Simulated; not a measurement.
Gas-phase electronic energies from the program, PBE0-D4/def2-TZVP geometries. CCSD(T)/CBS adds triple-zeta CCSD(T) − MP2 to the extrapolated MP2 energy (def2 sets, frozen cores). DFT in def2-TZVPP. Each species was taken in one conformer, which may not be the lowest.

Reaction (redistribution): `C=C([SiH3])[SiH2]O` + `F[SiH2][SiH3]` → `C=C([SiH3])[SiH2][SiH3]` + `O[SiH2]F`

`C=C([SiH3])[SiH2]O`:

Z-matrix (Å, degrees):
```
Si
C 1 1.865
H 1 1.488 2 110.7
H 1 1.488 2 110.7 3 119.0
H 1 1.488 2 109.3 3 -120.6
Si 2 1.863 1 121.4 3 -55.4
C 2 1.338 1 119.4 3 124.5
O 6 1.649 2 112.0 1 -172.4
H 6 1.491 2 108.5 1 -49.7
H 6 1.483 2 110.2 1 69.8
H 7 1.089 2 122.0 1 -179.9
H 7 1.089 2 122.5 1 -0.4
H 8 0.958 6 117.5 2 78.2
```

`F[SiH2][SiH3]`:

Z-matrix (Å, degrees):
```
Si
Si 1 2.343
F 1 1.607 2 109.8
H 1 1.486 2 111.3 3 -119.2
H 1 1.486 2 111.3 3 119.2
H 2 1.489 1 108.2 3 179.8
H 2 1.487 1 110.7 3 60.5
H 2 1.487 1 110.7 3 -60.8
```

`C=C([SiH3])[SiH2][SiH3]`:

Cartesian coordinates in Å:
```
C -0.155 -0.328 -2.165
C 0.274 -0.372 -0.899
Si 2.031 0.117 -0.510
Si -0.904 -0.893 0.456
Si -1.330 0.883 1.924
H -1.170 -0.603 -2.446
H 0.489 -0.015 -2.986
H 2.735 0.471 -1.772
H 2.054 1.285 0.412
H 2.747 -0.999 0.164
H -2.178 -1.357 -0.162
H -0.317 -2.016 1.241
H -0.077 1.311 2.604
H -2.314 0.471 2.962
H -1.883 2.045 1.177
```

`O[SiH2]F`:

```xyz
6

O    -0.234   -0.607    1.094
Si   -0.006    0.019   -0.393
F     1.536    0.348   -0.644
H    -0.151   -0.035    1.858
H    -0.416   -1.026   -1.350
H    -0.730    1.300   -0.564
```

```
                  species  PBE0 energy (Eh)
     `C=C([SiH3])[SiH2]O`        -734.90688
          `F[SiH2][SiH3]`        -681.59851
`C=C([SiH3])[SiH2][SiH3]`        -950.25268
               `O[SiH2]F`        -466.26381
```

Task: Work out ΔE.

Result: ΔE = (-950.25268) + (-466.26381) − (-734.90688) − (-681.59851) = -0.01110 Eh = -7.0 kcal/mol. CCSD(T)/CBS gives -7.7 kcal/mol.

Largest T1 diagnostic among the species: 0.013.

In def2-TZVPP, CCSD(T) changes the Hartree–Fock value by −1.8 kcal/mol (the triples alone add −0.3 kcal/mol) and MP2 changes it by −2.4 kcal/mol. The D4 term adds −1.1 kcal/mol with B3LYP and −0.7 kcal/mol with PBE0; it sums over pairs of atoms, weighted by their polarisabilities, and B3LYP, whose exchange is more repulsive, gets the larger term.

B3LYP here is the variant with VWN-RPA as its local correlation; programs differ in this.

Wall-clock times of runs on species here (6 to 15 atoms): PBE0-D4/def2-TZVPP single point (4 runs), 1.4 to 3.2 s each on 2 to 4 threads, plus one NVIDIA H100 GPU for one of the runs; CCSD(T)/def2-TZVPP single point (4 runs), 10 s to 3.1 min each on 2 to 4 threads, plus one NVIDIA H100 GPU for one of the runs; PBE0-D4/def2-TZVP relaxation (4 runs), 8.5 to 34 s each on 2 to 4 threads, plus one NVIDIA H100 GPU for one of the runs; PBE0-D4/def2-TZVP vibrational analysis (2 runs), 38 to 40 s each on 2 threads. They ran on AMD EPYC 7R13 or Arm Neoverse V2 (where recorded). Some hosts and some GPUs were shared with other jobs. The program was a development build.
